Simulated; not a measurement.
Reaction (formal exchange of groups at the In–Si bond): `FC[SiH2][InH2]` + `NCF` → `N[CH](F)[InH2]` + `FC[SiH3]`

Computed with an electronic-structure code on PBE0-D4/def2-TZVP structures; ΔE is electronic, products minus reactants. CBS: MP2 limit from def2 TZ/QZ plus the TZ coupled-cluster correction, frozen cores. DFT in def2-TZVPP. HSE06 is defined as in plane-wave codes. Elements past krypton have def2 core potentials. For In outer-core shells are correlated without core-valence functions, which leaves a few kJ/mol of doubt a bond. One conformer a species, not always the lowest.

CCSD(T)/CBS gives +76.7 kJ/mol.

Task: Another level gave +76.5 kJ/mol. Which?
A. HSE06/def2-TZVPP
B. BLYP/def2-TZVPP
C. BHLYP/def2-TZVPP
D. RPA@PBE/def2-TZVPP

Result: C. BHLYP 76.5, HSE06 80.6, RPA@PBE/def2-TZVPP 71.0, BLYP 65.7 kJ/mol.

Largest T1 diagnostic among the species: 0.014.

From r2SCAN to r2SCAN0 (25 % exact exchange), in def2-TZVPP and without D4, ΔE moves by +4.5 kJ/mol. Leaving LDA and LC-ωPBE aside and taking each functional with its dispersion term where it has one, the values, not all of them listed here, spread over 14.9 kJ/mol, from BLYP-D4 to r2SCAN0-D4. LDA lies +3.5 kJ/mol from PBE without D4.

CCSD(T)/CBS has its own doubt, a few kJ/mol and more with outer-core shells, so smaller differences from it don't rank the levels.

Wall-clock times of runs on species here (7 to 10 atoms): BLYP-D4/def2-TZVPP single point (4 runs), 0.85 to 2.4 s each; PBE0-D4/def2-TZVP vibrational analysis (4 runs), 32 s to 2.3 min each. They ran on 2 to 4 threads of Arm Neoverse V1 or Arm Neoverse V2. The hosts were shared with other jobs. The program was a development build.
